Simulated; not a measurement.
Task: Calculated with a radial shooting solver on a logarithmic mesh with Libxc functionals: scalar-relativistic Kohn-Sham, LDA (Slater exchange, Perdew-Wang correlation), spin-unpolarised, spherical densities, finite nucleus; Fermi nuclear charge, rms radius of each element as measured or else 0.836 A^(1/3) + 0.57 fm. Response by self-consistent Sternheimer equations with the Hartree and adiabatic LDA kernel, the relativistic mass of each level held fixed and spin-orbit coupling left out. For heavy and open-shell atoms this level of theory can miss by tens of per cent. Estimate the static dipole polarisabilities of Au+ ([Xe] 4f14 5d10) and Sg3+ ([Rn] 5f14 6d3) and the C6 coefficients of the three pairs.

Result: alpha = 14.24 and 10.81 bohr^3; C6 = 106.7 (Au+-Au+), 87.82 (Au+-Sg3+), 73.08 (Sg3+-Sg3+) hartree bohr^6.

Of two timed runs behind this, the shorter took 0.95 s of wall time and the longer 1.2 s, on one thread (processor not recorded).
